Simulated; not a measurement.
Ionisation ladder of gold, from Au LXVII to Au LXXIX. Each ion is in the ground configuration listed by NIST, and IE = E(next ion) - E(this ion), with E = 0 for the bare nucleus. Method: scalar-relativistic Kohn-Sham, PBE, spin-polarised, spherical densities, finite nucleus; open shells are filled with parallel spins first (spin-orbit coupling, left out, can overturn this in heavy ions); Fermi nuclear charge, rms radius 5.4371 fm; computed with a radial shooting solver on a logarithmic mesh with Libxc functionals.

species     configuration  E (hartree)  IE, Delta-SCF (eV)  -e(HOMO) (eV)     HOMO  <r> HOMO (bohr)  IE, NIST (eV)    kind  error (eV)
Au LXVII     [Ne] 3s2 3p1  -13677.3972              7560.1         7498.3    3p up            0.167           7910  theory      -349.9
Au LXVIII        [Ne] 3s2  -13399.5671              8237.8         8179.2       3s            0.169           8210  theory       +27.8
Au LXIX          [Ne] 3s1  -13096.8337              8382.7         8323.4    3s up            0.168           8360  theory       +22.7
Au LXX               [Ne]  -12788.7765             18592.6        18422.6       2p           0.0630          18040  theory      +552.6
Au LXXI      [He] 2s2 2p5  -12105.5099             18948.9        18780.1  2p down           0.0627          18400  theory      +548.9
Au LXXII     [He] 2s2 2p4  -11409.1490             19299.1        19133.7  2p down           0.0623          18790  theory      +509.1
Au LXXIII    [He] 2s2 2p3  -10699.9215             19771.7        19595.0    2p up           0.0619          19150  theory      +621.7
Au LXXIV     [He] 2s2 2p2   -9973.3233               20138        19962.4    2p up           0.0615          21470  theory     -1332.0
Au LXXV      [He] 2s2 2p1   -9233.2648               20498          20326    2p up           0.0612          21920  theory     -1422.2
Au LXXVI         [He] 2s2   -8479.9846               22560          22422       2s           0.0683          22500  theory       +60.4
Au LXXVII        [He] 2s1   -7650.9063               22925          22783    2s up           0.0681        22868.1  theory       +56.7
Au LXXVIII           [He]   -6808.4341               91860          91297       1s           0.0168        91515.8  theory      +343.9
Au LXXIX              1s1   -3432.6536               93407          92839    1s up           0.0167        93254.6  theory      +152.6

Reference values: NIST Atomic Spectra Database (exp. = measured, semi-emp. = semi-empirical, theory = theoretical value adopted there). The ionisation energy per charge of the ion left behind rises most, in proportion, at Au LXXVIII ([He]), from 297.73 to 1177.7 eV. Open shells are spherical and high-spin; term and fine-structure splittings are not resolved. Spin-orbit splitting is averaged out at the scalar-relativistic level.

Time and hardware: 13 timed runs behind this took 0.03 to 0.11 s of wall time each (median 0.06 s), on one thread (processor not recorded).
